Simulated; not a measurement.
A set of 12 reactions (substitution), with CCSD(T)/CBS values in kJ/mol:

| reaction | ΔE |
| --- | --- |
| `NCCC=O` + H₂S → `NCCS` + `C=O` | 36.0 |
| `C#CCO` + `O[SiH2]F` → `OCO[SiH2]F` + `C#C` | 29.4 |
| `COB(S)Cl` + `O[SiH](O)S` → `CS[SiH](O)O` + `OB(S)Cl` | -40.9 |
| `OB(O)c1ccc[nH]1` + H–F → `Fc1ccc[nH]1` + `OBO` | 136.1 |
| `OC([SiH3])O[SiH3]` + H–F → `FC([SiH3])O[SiH3]` + H₂O | 2.9 |
| `CC(=O)C1CC1` + CH₃OH → `COC(=O)C1CC1` + CH₄ | -57.1 |
| `C[C@]1(Cl)[SiH2][C@@H]1F` + `CO[SiH2]N` → `CN[SiH2]OC` + `F[C@H]1[SiH2][C@@H]1Cl` | 53.6 |
| `c1cc[c]([GeH2][c]2ccccc2)cc1` + H₂S → `Sc1ccccc1` + `[GeH3][c]1ccccc1` | 35.7 |
| `C[S][Ti]([F])([F])[Cl]` + `C=C(O)C=N` → `C=C(C=N)OC` + `[F][Ti]([F])([SH])[Cl]` | 74.1 |
| `CC1(C)CC1` + `[OH][Ga]([Cl])[Cl]` → `C[O][Ga]([Cl])[Cl]` + `CC1CC1` | 71.7 |
| `NC1(F)C=C1` + CH₃OH → `COC1(F)C=C1` + NH₃ | -4.9 |
| `CC[Se][SiH2]C` + `CC(=N)O` → `COC(C)=N` + `CC[Se][SiH3]` | 91.1 |

Program: an electronic-structure code. Geometries: PBE0-D4/def2-TZVP. ΔE: electronic, gas phase. CCSD(T)/CBS adds triple-zeta CCSD(T) − MP2 to the extrapolated MP2 energy (def2 sets, frozen cores). This one scheme is used for every species. Functionals use def2-TZVPP. B3LYP here is the variant with VWN-RPA as its local correlation; programs differ in this. For Ga, Ge, Se, Ti outer-core shells are correlated without core-valence functions, which leaves a few kJ/mol of doubt a bond. Scalar relativity is left out up to krypton. Each species was taken in one conformer, which may not be the lowest.

Give the mean, mean absolute and largest difference (level minus CCSD(T)/CBS, kJ/mol) for: r2SCAN-D4, PBE0-D4, ωB97X-V, ωB97M-V, B2PLYP, PBE0, B3LYP, SCS-MP2/def2-TZVPP, CCSD/def2-TZVPP, CCSD(T)/def2-TZVPP, HF/def2-QZVPP, MP2/def2-QZVPP, SCS-MP2/def2-QZVPP, HF/CBS(def2). (Estimate.)

The program gave:
```
             level  mean  mean absolute  largest
         r2SCAN-D4  -3.4            5.3    -13.2
           PBE0-D4  -2.1            4.4    -10.8
           ωB97X-V  -5.3            6.3    -21.5
           ωB97M-V  -3.5            4.1    -17.4
            B2PLYP  -3.8            5.1    -13.8
              PBE0  -3.1            6.1    -17.3
             B3LYP  -6.5            9.0    -25.4
SCS-MP2/def2-TZVPP  -1.2            2.2     -5.8
   CCSD/def2-TZVPP  -2.1            4.0    -11.5
CCSD(T)/def2-TZVPP  -1.5            3.1     -7.0
     HF/def2-QZVPP  -9.4           12.6    -31.8
    MP2/def2-QZVPP   3.3            4.5     12.4
SCS-MP2/def2-QZVPP  -0.3            0.9     -2.5
      HF/CBS(def2)  -9.4           12.7    -31.8
```

The largest T1 diagnostic in the set is 0.025, for `[F][Ti]([F])([SH])[Cl]` (customary mark 0.02).

CCSD(T)/CBS is a level of theory with its own doubt, and the functionals carry their triple-zeta basis error, so these figures describe this set and don't rank the functionals.

Wall-clock times of runs on species here (2 to 25 atoms): PBE0-D4/def2-TZVPP single point (45 runs), 0.15 to 8.5 s each on 2 to 11 threads, plus one NVIDIA H100 GPU for 9 of the runs; wB97X-V/def2-TZVPP single point (45 runs), 0.4 to 15 s each on 2 to 11 threads, plus one NVIDIA H100 GPU for 9 of the runs; MP2/def2-QZVPP single point (32 runs), 3.7 to 40 s each on 2 to 11 threads, plus one NVIDIA H100 GPU for 8 of the runs; PBE0-D4/def2-TZVP vibrational analysis (31 runs), 0.8 s to 4.7 min each on 2 to 4 threads, plus one NVIDIA H100 GPU for 4 of the runs. They ran on various AMD EPYC, Arm Neoverse and Intel Xeon processors (where recorded). Some hosts and some GPUs were shared with other jobs. The program was a development build.
